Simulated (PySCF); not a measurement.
**Working out the ionisation energy of Ac**

Ac [Rn] 6d1 7s2 (2D) → Ac⁺ [Rn] 7s2 (1S). All numbers are calculated (PySCF 2.14, scalar relativity by spin-free X2C-1e, in ANO-RCC-VTZP). Frozen: [Xe] 4f14 5d10. Energies in hartree (1 hartree = 27.21139 eV):

```
            part     Ac (lower)    Ac⁺ (upper)
             UHF  -25703.172414  -25703.006857
CCSD correlation      -0.251819      -0.230023
             (T)      -0.012824      -0.010389
```

Question: What does Hartree-Fock give?

Answer: (-25703.006857) − (-25703.172414) = 0.165557 hartree = 4.505 eV.

Question: What do CCSD and CCSD(T) give?

Answer: The CCSD correlation energies differ by 0.021796 hartree = 0.593 eV and the triples by 0.002435 hartree = 0.066 eV, so CCSD gives 5.098 eV and CCSD(T) 5.164 eV.

Measured between the centres of the two terms (NIST): 5.214 eV, so CCSD(T) (valence) is off by -0.050 eV.

The coupled-cluster amplitudes are large, so a single reference is strained.

What remains against the reference includes basis incompleteness, the frozen core and higher excitations.
